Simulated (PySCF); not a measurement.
A PySCF script (with the pyscf-properties extension) for the NMR shieldings of SMILES [PH3]->[Co+]1234(<-[PH3])<-[cH]5[cH]->1[cH]->2[cH-]->3[cH]->45, C5H11CoP2, on a PBE0-D3(BJ)/def2-SVP geometry:

```python
import basis_set_exchange as bse
import numpy as np
from pyscf import gto, dft
from pyscf.prop import nmr

atoms = """
Co   -0.001623    0.009796   -0.129136
C    -1.164835    0.297235    1.520779
C    -0.079677    1.216424    1.581811
C     1.108390    0.441394    1.532777
C     0.756770   -0.957076    1.541139
C    -0.647909   -1.046449    1.541563
H    -2.222149    0.563791    1.526547
H    -0.148256    2.301472    1.627900
H     2.125335    0.834428    1.546675
H     1.459908   -1.788762    1.543717
H    -1.240855   -1.959632    1.544711
P     1.539135    0.024339   -1.539473
H     2.698077   -0.793347   -1.355283
H     2.286254    1.207965   -1.852797
H     1.306492   -0.339826   -2.900147
P    -1.540544    0.002074   -1.540173
H    -1.303143   -0.350201   -2.903322
H    -2.313276    1.171348   -1.844331
H    -2.680885   -0.841534   -1.358359
"""
names = {"Co": "pcSseg-2", "C": "pcSseg-1", "H": "pcSseg-1", "P": "pcSseg-1"}
basis = {el: gto.basis.parse(bse.get_basis(n, elements=[el], fmt="nwchem")) for el, n in names.items()}
mol = gto.M(atom=atoms, basis=basis, charge=0, verbose=0)
mf = dft.RKS(mol, xc="PBE")
mf.grids.level = 2
mf.grids.alignment = dft.numint.BLKSIZE   # the property module wants whole blocks of grid points
mf.conv_tol = 1e-9
mf.kernel()

calc = nmr.RKS(mf)   # GIAO
sigma = calc.kernel()   # uncoupled for a functional without exact exchange
for i, s in enumerate(sigma):   # ppm
    w = np.linalg.eigvalsh((s + s.T) / 2)
    print("%2d %-2s iso %8.1f  s11 %8.1f  s22 %8.1f  s33 %8.1f" % (i, mol.atom_pure_symbol(i), w.mean(), *w))
```

Q: What does it print?

A: 
```
 0 Co iso  -2113.1  s11  -2926.9  s22  -1895.9  s33  -1516.5
 1 C  iso     99.9  s11     51.5  s22     86.8  s33    161.4
 2 C  iso     94.6  s11     30.1  s22     92.4  s33    161.2
 3 C  iso     99.8  s11     50.0  s22     87.3  s33    162.1
 4 C  iso     95.5  s11     37.2  s22     82.5  s33    166.8
 5 C  iso     96.4  s11     36.8  s22     86.0  s33    166.5
 6 H  iso     27.5  s11     23.6  s22     25.4  s33     33.6
 7 H  iso     26.2  s11     23.0  s22     23.1  s33     32.4
 8 H  iso     27.4  s11     23.4  s22     25.3  s33     33.5
 9 H  iso     27.0  s11     23.3  s22     24.3  s33     33.2
10 H  iso     26.8  s11     23.2  s22     24.1  s33     33.1
11 P  iso    413.3  s11    292.3  s22    347.7  s33    599.9
12 H  iso     26.2  s11     20.6  s22     22.4  s33     35.8
13 H  iso     26.2  s11     20.3  s22     21.5  s33     36.7
14 H  iso     27.5  s11     22.8  s22     23.9  s33     35.9
15 P  iso    412.6  s11    291.2  s22    347.5  s33    599.1
16 H  iso     27.5  s11     22.8  s22     23.9  s33     35.9
17 H  iso     26.2  s11     20.3  s22     21.5  s33     36.7
18 H  iso     26.3  s11     20.6  s22     22.3  s33     35.8
```

These numbers come from an equivalent density-fitted implementation of the same equations, which agrees with the script to about 0.01 ppm for H and up to a few tenths of a ppm for heavy atoms, so last digits may differ.

Q: Turn these shieldings into chemical shifts. Referencing at the same level of theory: TMS for ¹³C (180.03 ppm), ¹H (31.20 ppm); ³¹P (295.64 ppm) vs H3PO4.

A: Averaging equivalent atoms: C 1/2/3/4/5: 82.8; H 12/13/14/16/17/18: 4.56; H 6/7/8/9/10: 4.22; P 11/15: -117.3 ppm. No reference was computed at this level for Co. Experimental scales use liquid or dissolved standards, which lie at an offset from isolated H3PO4.

Size and cost of the density-fitted run: 261 basis functions; peak memory 2 GiB.

Timing: the PBE/pcSseg-1 Co:pcSseg-2 NMR shielding run behind this (19 atoms in its input) took 94 s of wall time on 2 threads of AMD EPYC 7B13. The host was shared, so the time is rough.
